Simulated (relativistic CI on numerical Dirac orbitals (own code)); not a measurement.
## Forbidden transitions in Hs LXXXIV

Calculated at this level of theory: Dirac-Coulomb-Breit CI, KLI orbitals optimised for each configuration, a model potential for QED, unscaled Slater integrals (own radial code, finite nucleus).

CI space (outside the closed core [Ne]): 3s2 3p6 3d7, 3s2 3p5 3d8, 3s2 3p4 3d9, 3s 3p6 3d8, 3p6 3d9, 3s 3p5 3d9, 3s2 3p6 3d6 4s, 3s2 3p6 3d6 4p, 3s2 3p4 3d8 4s, 3s2 3p6 3d6 4d, 3s2 3p5 3d7 4s, 3s2 3p6 3d6 4f, 3s2 3p4 3d8 4p, 3s2 3p6 3d5 4s2, 3s2 3p5 3d7 4p, 3s2 3p6 3d6 5s. Levels of other configurations are missing.

| λ vac (nm) | Lower | Upper | Type | A (s⁻¹) | log gf |
| --- | --- | --- | --- | --- | --- |
| 0.28483 | 3s2 3p6 3d7 4F_9/2 [1] | 3s2 3p6 3d6 4s 6D_9/2 [105] | E2 | 4.17e+10 | -3.30 |
| 0.28726 | 3s2 3p6 3d7 2D_5/2 [3] | 3s2 3p6 3d6 4s 6D_9/2 [105] | E2 | 7.66e+09 | -4.02 |
| 0.31260 | 3s2 3p6 3d7 4F_9/2 [1] | 3s2 3p6 3d6 4s 4P_5/2 [80] | E2 | 1.00e+11 | -3.06 |
| 0.31261 | 3s2 3p6 3d7 2D_5/2 [3] | 3s2 3p6 3d6 4s 4P_1/2 [82] | E2 | 1.82e+11 | -3.27 |
| 0.31344 | 3s2 3p6 3d7 4F_9/2 [1] | 3s2 3p6 3d6 4s 2F_7/2 [79] | E2 | 1.51e+11 | -2.75 |
| 0.31391 | 3s2 3p6 3d7 4F_9/2 [1] | 3s2 3p6 3d6 4s 4F_9/2 [78] | E2 | 9.75e+10 | -2.84 |
| 0.31416 | 3s2 3p6 3d7 2P_3/2 [2] | 3s2 3p6 3d6 4s 2D_3/2 [81] | E2 | 1.67e+11 | -3.01 |
| 0.31417 | 3s2 3p6 3d7 4F_7/2 [4] | 3s2 3p6 3d6 4s 6D_7/2 [106] | E2 | 1.21e+10 | -3.84 |
| 0.31421 | 3s2 3p6 3d7 4F_7/2 [4] | 3s2 3p6 3d6 4s 6D_9/2 [105] | E2 | 2.34e+10 | -3.46 |
| 0.31443 | 3s2 3p6 3d7 2P_3/2 [2] | 3s2 3p6 3d6 4s 4P_5/2 [80] | E2 | 2.02e+10 | -3.75 |
| 0.31480 | 3s2 3p6 3d7 4F_9/2 [5] | 3s2 3p6 3d6 4s 6D_7/2 [106] | E2 | 1.05e+10 | -3.90 |
| 0.31485 | 3s2 3p6 3d7 4F_9/2 [5] | 3s2 3p6 3d6 4s 6D_9/2 [105] | E2 | 2.52e+10 | -3.43 |
| 0.31526 | 3s2 3p6 3d7 2D_5/2 [3] | 3s2 3p6 3d6 4s 2D_3/2 [81] | E2 | 8.01e+10 | -3.32 |
| 0.31528 | 3s2 3p6 3d7 2P_3/2 [2] | 3s2 3p6 3d6 4s 2F_7/2 [79] | E2 | 3.90e+10 | -3.33 |
| 0.31553 | 3s2 3p6 3d7 2D_5/2 [3] | 3s2 3p6 3d6 4s 4P_5/2 [80] | E2 | 2.61e+10 | -3.63 |
| 0.31591 | 3s2 3p6 3d7 4P_5/2 [8] | 3s2 3p6 3d6 4s 6D_7/2 [106] | E2 | 3.26e+10 | -3.41 |
| 0.31596 | 3s2 3p6 3d7 4P_5/2 [8] | 3s2 3p6 3d6 4s 6D_9/2 [105] | E2 | 4.84e+09 | -4.14 |
| 0.31639 | 3s2 3p6 3d7 2D_5/2 [3] | 3s2 3p6 3d6 4s 2F_7/2 [79] | E2 | 9.44e+10 | -2.95 |
| 0.31687 | 3s2 3p6 3d7 2D_5/2 [3] | 3s2 3p6 3d6 4s 4F_9/2 [78] | E2 | 9.34e+09 | -3.85 |
| 2.7204 | 3s2 3p6 3d7 4P_5/2 [8] | 3s2 3p6 3d7 2D_5/2 [18] | M1 | 2.01e+08 | -3.87 |
| 2.7866 | 3s2 3p6 3d7 2D_5/2 [3] | 3s2 3p6 3d7 2D_3/2 [12] | M1 | 1.68e+08 | -4.11 |
| 2.8457 | 3s2 3p6 3d7 2F_5/2 [11] | 3s2 3p6 3d7 2D_5/2 [18] | M1 | 3.05e+08 | -3.65 |
| 2.8612 | 3s2 3p6 3d7 4F_7/2 [4] | 3s2 3p6 3d7 2G_7/2 [16] | M1 | 2.25e+08 | -3.66 |
| 2.8925 | 3s2 3p6 3d7 4F_5/2 [13] | 3s2 3p6 3d7 2D_3/2 [28] | M1 | 1.13e+09 | -3.25 |
| 2.9008 | 3s2 3p6 3d7 4F_9/2 [1] | 3s2 3p6 3d7 2H_11/2 [7] | M1 | 3.80e+07 | -4.24 |
| 2.9145 | 3s2 3p6 3d7 4F_9/2 [5] | 3s2 3p6 3d7 2G_7/2 [16] | M1 | 3.03e+08 | -3.51 |
| 2.9445 | 3s2 3p6 3d7 4F_9/2 [5] | 3s2 3p6 3d7 2H_9/2 [15] | M1 | 4.27e+08 | -3.26 |
| 2.9504 | 3s2 3p6 3d7 4P_3/2 [14] | 3s2 3p6 3d7 2D_3/2 [28] | M1 | 5.68e+08 | -3.53 |
| 2.9702 | 3s2 3p6 3d7 4F_7/2 [4] | 3s2 3p6 3d7 4F_5/2 [13] | M1 | 1.19e+09 | -3.02 |
| 2.9870 | 3s2 3p6 3d7 4F_9/2 [1] | 3s2 3p6 3d7 4F_9/2 [5] | M1 | 4.57e+08 | -3.21 |
| 3.0088 | 3s2 3p6 3d7 2D_5/2 [3] | 3s2 3p6 3d7 2F_5/2 [11] | M1 | 2.13e+08 | -3.76 |
| 3.0096 | 3s2 3p6 3d7 2P_1/2 [9] | 3s2 3p6 3d7 4P_1/2 [17] | M1 | 7.16e+08 | -3.71 |
| 3.0334 | 3s2 3p6 3d7 2H_11/2 [7] | 3s2 3p6 3d7 2H_9/2 [15] | M1 | 2.78e+08 | -3.42 |
| 3.0388 | 3s2 3p6 3d7 4P_3/2 [6] | 3s2 3p6 3d7 4P_3/2 [14] | M1 | 6.46e+08 | -3.45 |
| 3.0452 | 3s2 3p6 3d7 4F_9/2 [1] | 3s2 3p6 3d7 4F_7/2 [4] | M1 | 7.86e+08 | -3.06 |
| 3.0504 | 3s2 3p6 3d7 2P_3/2 [2] | 3s2 3p6 3d7 2P_1/2 [9] | M1 | 5.64e+08 | -3.80 |
| 3.0527 | 3s2 3p6 3d7 2D_5/2 [3] | 3s2 3p6 3d7 2F_7/2 [10] | M1 | 7.43e+07 | -4.08 |
| 3.0552 | 3s2 3p6 3d7 2P_3/2 [2] | 3s2 3p6 3d7 4P_5/2 [8] | M1 | 2.45e+08 | -3.69 |
| 3.0684 | 3s2 3p6 3d7 4P_5/2 [8] | 3s2 3p6 3d7 4P_3/2 [14] | M1 | 5.90e+08 | -3.48 |
| 3.0777 | 3s2 3p6 3d7 2D_3/2 [12] | 3s2 3p6 3d7 2D_5/2 [18] | M1 | 2.19e+08 | -3.73 |
| 3.0852 | 3s2 3p6 3d7 2P_3/2 [2] | 3s2 3p6 3d7 4P_3/2 [6] | M1 | 3.83e+08 | -3.66 |
| 3.1027 | 3s2 3p6 3d7 4P_3/2 [6] | 3s2 3p6 3d7 4F_5/2 [13] | M1 | 1.71e+08 | -3.83 |
| 3.1628 | 3s2 3p6 3d7 2D_5/2 [3] | 3s2 3p6 3d7 4P_5/2 [8] | M1 | 2.17e+08 | -3.71 |
| 3.1948 | 3s2 3p6 3d7 2D_5/2 [3] | 3s2 3p6 3d7 4P_3/2 [6] | M1 | 4.60e+08 | -3.55 |
| 3.3487 | 3s2 3p6 3d7 2D_5/2 [3] | 3s2 3p6 3d7 4F_7/2 [4] | M1 | 9.15e+07 | -3.91 |

Terms are leading LS components. Brackets give the number of a level in order of energy, since labels repeat. The list gives strong lines, with weight on those to low levels, among the lowest 200 of 2739 levels, so that lines to higher ones, which can be the strongest, are missing. Levels whose partners in the same complex of configurations lie outside the list can be far off, and so can their lines. Rates are taken at the computed energies, electric ones in the length gauge.

At this charge energies of transitions that change n are usually good to better than 1 %, and those within a shell (Δn = 0) to a few per cent.

LS names give the leading component of a level, which can be under half, so a name can repeat, a term be missing and a line seem to break the LS rules.

The calculation behind this took 1.8 s of wall time on one thread (processor not recorded).
